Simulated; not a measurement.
Reactions of CH4AlFO, SMILES `[CH3][Al]([OH])[F]`.

Gas-phase electronic energies from the program, PBE0-D4/def2-TZVP geometries. CCSD(T)/CBS is the MP2 limit (def2-TZVPP, def2-QZVPP) plus CCSD(T) − MP2 in def2-TZVPP, frozen cores. This one scheme is used for every species. For Br outer-core shells are correlated without core-valence functions, which leaves a few kJ/mol of doubt a bond. Scalar relativity is left out up to krypton. Each species was taken in one conformer, which may not be the lowest.

```
                                                                                                                                           reaction  HF/CBS(def2) (kcal/mol)  CCSD/CBS(def2) (kcal/mol)  MP2/CBS(def2) (kcal/mol)
                                                                                             `[CH3][Al]([OH])[F]` + H–F → `[CH3][Al]([F])[F]` + H₂O                    -12.8                      -11.6                     -11.1
                                                                                            `[CH3][Al]([OH])[F]` + `BO` → `B[O][Al]([OH])[F]` + CH₄                    -35.5                      -30.7                     -30.5
`[CH3][Al]([OH])[F]` + `FC(F)(F)C1=CC(C(F)(F)F)=[O+][Al-]([F])([F])[O]1` → `[OH][Al-]1([F])[O]C(C(F)(F)F)=CC(C(F)(F)F)=[O+]1` + `[CH3][Al]([F])[F]`                     -0.3                       -0.4                      -0.5
                                                                                           `[CH3][Al]([OH])[F]` + CH₄ → `[CH3][Al]([CH3])[F]` + H₂O                     38.1                       34.9                      35.3
                                                                                  `[CH3][Al]([OH])[F]` + silanol → `[CH3][Al]([OH])[O][SiH3]` + H–F                      6.7                        6.0                       5.8
                                                                                         `[CH3][Al]([OH])[F]` + CH₃NH₂ → `C[NH][Al]([OH])[F]` + CH₄                    -21.9                      -20.7                     -21.3
                                                                                          `[CH3][Al]([OH])[F]` + NH₃ → `[CH3][Al]([NH2])[OH]` + H–F                     27.1                       24.5                      24.0
                                                                                             `[CH3][Al]([OH])[F]` + HBr → `[OH][Al]([F])[Br]` + CH₄                    -40.5                      -37.3                     -38.2
                                                                                `[CH3][Al]([OH])[F]` + `N[SiH3]` → `[CH3][Al]([F])[NH][SiH3]` + H₂O                     10.4                        8.0                       7.8
                                                                                  `[CH3][Al]([OH])[F]` + `C[SiH3]` → `C[SiH2][Al]([CH3])[OH]` + H–F                     54.0                       47.6                      48.3
```

Question: Give the CCSD(T)/CBS values in the same order. (An estimate is asked.)

Answer: The calculation gave: -11.3, -29.9, -0.4, 34.5, 5.9, -20.6, 24.1, -37.0, 7.5, 46.5 kcal/mol.

Largest T1 diagnostic: 0.015, for `[OH][Al-]1([F])[O]C(C(F)(F)F)=CC(C(F)(F)F)=[O+]1`.

Wall-clock times of runs on species here (2 to 18 atoms): PBE0-D4/def2-TZVPP single point (22 runs), 0.15 to 4.5 s each on 2 to 11 threads, plus one NVIDIA H100 GPU for 2 of the runs; CCSD(T)/def2-QZVPP single point (8 runs), 0.75 to 49 s each on 2 to 4 threads, plus one NVIDIA H100 GPU for one of the runs; PBE0-D4/def2-TZVP relaxation (22 runs), 0.76 to 90 s each on 2 to 11 threads, plus one NVIDIA H100 GPU for 2 of the runs; MP2/def2-QZVPP single point (13 runs), 4.3 to 43 s each on 2 to 11 threads, plus one NVIDIA H100 GPU for 2 of the runs; CCSD(T)/def2-TZVPP single point (22 runs), 0.25 s to 8.5 min each on 2 to 11 threads, plus one NVIDIA H100 GPU for 3 of the runs; PBE0-D4/def2-TZVP vibrational analysis (18 runs), 0.8 s to 4.7 min each on 2 to 4 threads. They ran on various AMD EPYC, Arm Neoverse and Intel Xeon processors (where recorded). Some hosts and some GPUs were shared, so the times are rough. The program was a development build.
